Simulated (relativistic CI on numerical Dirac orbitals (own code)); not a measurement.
Mg³⁺ to Ra³⁺: a trend down a group

Calculated at this level of theory: Dirac-Coulomb-Breit CI, separate exchange-only KLI orbitals for each configuration, model QED (radiative potential, 1s self-energy scaled to tabulated hydrogen-like ionisation energies), valence Slater integrals scaled by 0.85 (own radial code, finite nucleus).

Each species is treated in one configuration, given outside its closed core. Radial values are for the open shell of highest l, unscaled and averaged over j; ζ includes the Breit term. Labels give the leading LS character, summed over repeated terms.

```csv
Ion,Configuration,Its lowest level,LS weight (%),Next level,E (cm⁻¹),⟨r⟩ (bohr),⟨r²⟩ (bohr²),g_J,g√(J(J+1))
Mg³⁺,2p5,2P°_3/2,100,2P°_1/2,2202.8,0.639,0.5117,1.334,2.58
Ca³⁺,3p5,2P°_3/2,100,2P°_1/2,3151.2,1.211,1.708,1.334,2.58
Sr³⁺,4p5,?,?,?,?,?,?,?,?
Ba³⁺,5p5,2P°_3/2,100,2P°_1/2,17877,1.847,3.835,1.334,2.58
Ra³⁺,6p5,2P°_3/2,100,2P°_1/2,50391,2.002,4.494,1.334,2.58
```

Task: Fill in the row of Sr³⁺.

Result: Its lowest level 2P°_3/2; LS weight (%) 100; Next level 2P°_1/2; E (cm⁻¹) 9787.8; ⟨r⟩ (bohr) 1.501; ⟨r²⟩ (bohr²) 2.569; g_J 1.334; g√(J(J+1)) 2.58.

With one configuration, terms of near-neutral atoms and ions can be 10 to 25 % off, and close levels can change places.

Time and hardware: 5 timed runs behind this took 0.06 to 0.17 s of wall time each (median 0.08 s), on one thread (processor not recorded).
